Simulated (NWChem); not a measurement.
Species: CH₆AlAsO; SMILES [CH3][Al]([OH])[AsH2]

```xyz
10

Al     0.0462     0.9873    -0.0308
As    -0.2419    -1.4440     0.0512
H      0.7556    -1.6365    -1.0968
H     -1.4378    -1.3760    -0.9106
C     -1.4132     2.3045     0.0784
H     -1.5291     2.8377    -0.8749
H     -1.2202     3.0624     0.8488
H     -2.3766     1.8343     0.3078
O      1.6941     1.4824    -0.1020
H      1.9434     2.4150    -0.0768
```
Atoms are numbered in this order, from 1.

Level: B3LYP/6-31G* (spherical d) (NWChem), optimised geometry, unscaled harmonic frequencies. 

Q: List the harmonic frequencies with IR intensities, and the thermochemistry.

A: 
| frequency (cm⁻¹) | IR intensity (km/mol) |
|---|---|
| 17 | 0.0 |
| 87 | 2.0 |
| 125 | 0.4 |
| 173 | 7.5 |
| 185 | 10.8 |
| 316 | 18.1 |
| 351 | 125.9 |
| 502 | 13.5 |
| 564 | 28.3 |
| 597 | 91.9 |
| 656 | 76.3 |
| 676 | 40.7 |
| 731 | 128.7 |
| 857 | 119.8 |
| 999 | 18.9 |
| 1277 | 14.1 |
| 1489 | 1.7 |
| 1493 | 1.6 |
| 2161 | 105.2 |
| 2186 | 108.6 |
| 3031 | 8.8 |
| 3099 | 12.3 |
| 3116 | 12.1 |
| 3825 | 43.3 |

```
Property                                                                            Value
-----------------------------------------------------------------------  ----------------
zero-point energy                                                           40.7 kcal/mol
thermal correction to the enthalpy at 298.15 K (with zero-point energy)     46.5 kcal/mol
heat capacity Cv                                                         26.0 cal/(mol K)
entropy at 298.15 K and 1 atm (symmetry number 1)                        92.2 cal/(mol K)
dipole moment                                                                      2.60 D
```

Rigid rotor and harmonic oscillator; modes under 100 cm⁻¹ make the entropy uncertain.
